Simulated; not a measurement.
## Match the barriers

Saddle point of C2H9AlO, closed shell (C₂H₇AlO ([CH3][Al]([CH3])[OH]) + H₂ → C₂H₇Al ([CH3][AlH][CH3]) + H₂O (still joined by a long Al–O bond); bonds formed: Al1–H6, O2–H5; bonds broken: H5–H6; bonds weakened to dative contacts: Al1–O2), PBE0-D4/def2-TZVP structure:

Al1  (0.053, 0.040, 0.174)
O2  (1.938, 0.002, 0.240)
C3  (-0.754, -1.627, 0.774)
C4  (-0.614, 1.140, -1.296)
H5  (1.450, 0.717, 1.092)
H6  (0.538, 1.054, 1.558)
H7  (2.441, 0.507, -0.405)
H8  (-0.844, -2.341, -0.051)
H9  (-0.164, -2.106, 1.560)
H10  (-1.762, -1.469, 1.169)
H11  (-0.042, 2.063, -1.432)
H12  (-0.582, 0.591, -2.244)
H13  (-1.658, 1.428, -1.138)
(Å)

Program: an electronic-structure code. Basis: def2-TZVPP, with def2-QZVPP for the basis limit. Cores are frozen in the correlated methods. Extrapolation: Hartree–Fock as exp(−7.88 √X), correlation as X^−2.97. Four methods, as single points on the PBE0-D4 structures, gave these electronic barriers from the start structure: 13.88, 22.28, 27.83, 34.64 kcal/mol.

(1) The methods were, in alphabetical order, BHLYP-D4, HF, r2SCAN-D4, SPW92. Which gave which? (A judgement: the text doesn't fix the answer.)

T1 diagnostic: at most 0.011.

Answers

(1) Computed: SPW92 13.88; r2SCAN-D4 22.28; BHLYP-D4 27.83; HF 34.64 kcal/mol. For comparison, CCSD(T) at an estimated basis limit (MP2 extrapolated from triple and quadruple zeta, plus CCSD(T) − MP2 in triple zeta) gives 27.06 kcal/mol.

Labels in which every atom is bracketed show which atoms are joined, not bond orders.

For scale, one of the runs: CCSD(T)/def2-TZVPP, 261 basis functions, launched by `dft run in.yaml --threads 4 --pin off --events-out ev --progress --plain --max-ram 9574MiB`. Hardware: 4 CPU threads of an Arm Neoverse V1, shared host. Wall time 110 s; peak host memory 6.1 GiB.
